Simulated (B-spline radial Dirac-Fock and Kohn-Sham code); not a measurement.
Method: ΔSCF Dirac-Fock with Breit, self-energy and vacuum polarisation, finite nucleus, configuration average. Computed with a radial B-spline solver. Free atoms and ions in their tabulated ground configurations, energies from the vacuum level.

Question: Order these levels by binding energy, lowest first.
A. Am⁷⁺ 2p3/2
B. U⁴⁺ 2p3/2
C. Pa⁷⁺ 2p3/2
D. Tl²⁺ 2p3/2
E. W⁷⁺ 2p1/2
F. Hg⁴⁺ 2s

Answer: E (11664.9 eV), D (12682.4 eV), F (14911.6 eV), C (16828.2 eV), B (17214.4 eV), A (18620.3 eV).
